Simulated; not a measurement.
Gas-phase electronic energies from the program, PBE0-D4/def2-TZVP geometries. CCSD(T)/CBS is the MP2 limit (def2-TZVPP, def2-QZVPP) plus CCSD(T) − MP2 in def2-TZVPP, frozen cores. This one scheme is used for every species. DFT in def2-TZVPP. HSE06 is defined as in plane-wave codes. Triplets are unrestricted, without spin–orbit coupling. One conformer a species, not always the lowest.

Reaction (formal loss of a carbene): `Cc1cccc([N+](=O)[O-])c1` → `[CH2]` (triplet) + `O=[N+]([O-])c1ccccc1`

`Cc1cccc([N+](=O)[O-])c1`:

Z-matrix (Å, degrees):
```
C
C 1 1.498
H 1 1.091 2 111.3
H 1 1.094 2 110.7 3 -119.5
H 1 1.091 2 111.3 3 121.0
C 2 1.393 1 121.0 3 -152.3
C 2 1.389 1 120.7 3 28.7
C 6 1.387 2 121.4 1 -178.7
H 6 1.085 2 119.1 1 1.5
C 7 1.383 2 119.6 1 178.7
H 7 1.082 2 121.3 1 -1.5
C 8 1.384 6 120.3 2 -0.1
H 8 1.083 6 119.9 2 -179.9
N 10 1.467 7 118.6 2 179.9
H 12 1.081 8 122.3 6 -179.8
O 14 1.212 10 117.5 7 179.7
O 14 1.212 10 117.6 7 -0.2
```

`[CH2]` (triplet):

```xyz
3

C    -0.047   -0.050    0.267
H     0.296    0.957    0.090
H    -0.249   -0.907   -0.357
```

`O=[N+]([O-])c1ccccc1`:

Cartesian coordinates in Å:
```
O 1.126 1.181 2.599
N 0.728 1.580 1.526
O 0.683 2.744 1.192
C 0.267 0.578 0.559
C 0.312 -0.759 0.911
C -0.125 -1.698 -0.007
C -0.596 -1.293 -1.249
C -0.632 0.055 -1.580
C -0.198 1.006 -0.673
H 0.684 -1.040 1.886
H -0.098 -2.751 0.248
H -0.937 -2.033 -1.964
H -1.000 0.367 -2.550
H -0.213 2.063 -0.898
```

Q: Is it downhill or uphill in electronic energy at CCSD(T)/CBS, and by how much? (An estimate is asked.)

A: The calculation gave: Uphill: ΔE = +106.6 kcal/mol.

Q: What do these levels give: LDA (SPW92), r2SCANh-D4, CAM-B3LYP-D4, B2PLYP, BLYP, r2SCAN, r2SCANh, HSE06, CAM-B3LYP, CCSD(T)/def2-SVP, HF/def2-QZVPP, HF/CBS(def2)? (An estimate is asked.)

A: the program gave: LDA (SPW92) 125.0, r2SCANh-D4 101.1, CAM-B3LYP-D4 106.0, B2PLYP 104.2, BLYP 101.1, r2SCAN 101.0, r2SCANh 100.5, HSE06 105.0, CAM-B3LYP 104.4, CCSD(T)/def2-SVP 103.4, HF/def2-QZVPP 70.3, HF/CBS(def2) 70.3 kcal/mol.

Largest T1 diagnostic among the species: 0.016.

From PBE to PBE0 (25 % exact exchange), in def2-TZVPP and without D4, ΔE moves by −1.9 kcal/mol. In def2-TZVPP, CCSD(T) changes the Hartree–Fock value by +33.7 kcal/mol (the triples alone add +2.9 kcal/mol) and MP2 by +37.6 kcal/mol.

Wall times of runs on species here (3 to 17 atoms): B3LYP-D4/def2-TZVPP single point (3 runs), 0.66 to 13 s each on 2 threads, plus one NVIDIA H100 GPU for 2 of the runs; PBE0-D4/def2-TZVPP single point (3 runs), 0.5 to 8 s each on 2 threads, plus one NVIDIA H100 GPU for 2 of the runs; MP2/def2-QZVPP single point (2 runs), 9 to 19 s each on one NVIDIA H100 GPU, with 2 threads; PBE0-D4/def2-TZVP vibrational analysis (2 runs), 1.9 s to 3.4 min each on 2 threads, plus one NVIDIA H100 GPU for one of the runs. The processor was AMD EPYC 7R13. The hosts and some GPUs were shared, and the program was a development build.
